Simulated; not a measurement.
Input file:

```yaml
crystal:
  periodic: [false, false, false]
  atoms:
    - { symbol: Ta, position_ang: [0.0, 0.0, 0.0] }
    - { symbol: "N", position_ang: [2.51, 0.0, 0.0] }
    - { symbol: H, position_ang: [3.04, -0.5118, 0.762] }
    - { symbol: H, position_ang: [3.04, 0.5118, -0.762] }
    - { symbol: O, position_ang: [0.0, 0.0, 2.02] }
    - { symbol: H, position_ang: [-0.2547, -0.9174, 2.3571] }
    - { symbol: "N", position_ang: [0.0, 0.0, -2.16] }
    - { symbol: H, position_ang: [-0.6116, -0.6845, -2.69] }
    - { symbol: H, position_ang: [0.6116, 0.6845, -2.69] }
    - { symbol: "N", position_ang: [-1.08, 1.8706, 0.0] }
    - { symbol: H, position_ang: [-1.6414, 2.1584, 0.8518] }
    - { symbol: H, position_ang: [-1.0486, 2.5007, -0.8518] }
    - { symbol: Cl, position_ang: [-1.235, -2.139, 0.0] }
    - { symbol: F, position_ang: [0.7032, -1.8418, -1.0422] }
    - { symbol: H, position_ang: [1.9054, -1.2178, -0.6891] }
basis:
  gaussian: { orbitals: def2-SVP }
hamiltonian:
  xc: pbe
relax:
  f_tol: 0.15
  max_steps: 25
  restrain:
    - { distance: [0, 13], at: 1.93, k: 30.0 }
    - { distance: [14, 1], at: 1.06, k: 30.0 }
    - { distance: [0, 1], at: 3.36, k: 30.0 }
    - { distance: [14, 13], at: 2.12, k: 30.0 }
```

Command:

```bash
$ dft run input.yaml --threads 4 --pin off --max-ram 5120MiB --backend cpu --events-out ev --progress --plain --runs-dir out
```

Hardware: 4 threads of AMD EPYC 9R45 96-Core Processor (Zen 5) (shared host).

Q: Roughly how long does this run take, and how much memory?

A: 17 s, with a peak of 0.26 GiB, for 13 ionic steps.
